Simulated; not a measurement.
```yaml
crystal:
  periodic: [false, false, false]
  atoms:
    - {symbol: B, position_ang: [-0.430452, -0.615622, -0.056039]}
    - {symbol: B, position_ang: [0.433181, 0.613970, 0.053560]}
    - {symbol: Cl, position_ang: [-1.377034, -2.000179, -0.167492]}
    - {symbol: Cl, position_ang: [1.374316, 2.001831, 0.169971]}
basis:
  gaussian: {orbitals: def2-TZVP, initial_orbitals: start.molden}
hamiltonian: {xc: r2scan, dispersion: d4}
scf: {omitted_lower_state_checks: [starts]}
output: {orbitals: {seedname: orbitals}}
```

The file start.molden holds the orbitals of an earlier run on this structure, at another level or in another basis.

```sh
$ dft run in.yaml --threads 2 --pin off --events-out ev --progress --plain --max-ram 4352MiB
```

It prints (some lines left out):

```
Functional definition: r2SCAN
850 factors; their error is unknown
mean field evaluation 1: about -26394.6405 eV, gradient 8.7e0 eV
mean field evaluation 2: about -26394.6685 eV, gradient 6.2e-2 eV
mean field evaluation 4: about -26394.6605 eV, gradient 1.8e-4 eV
mean field evaluation 8: about -26394.6603 eV, gradient 1.5e-1 eV
mean field evaluation 16: about -26394.6605 eV, gradient 9.6e-6 eV
mean field evaluation 32: about -26394.6605 eV, gradient 3.0e-3 eV
Error: the lowest state found, at -26394.660531729 eV with a gradient of 2.98e-3 eV, was not shown to be a converged minimum: no further step was taken; its lowest curvature is 1.23e-3 eV
```

Problem. Can the result of this run be used?

Solution. No. The run stopped with an error.

The r2SCAN-D4/def2-TZVP single point behind this (4 atoms in its input) lasted 8.5 s of wall time on 2 threads of AMD EPYC 9R45. The host was shared with other jobs. The program was a development build.
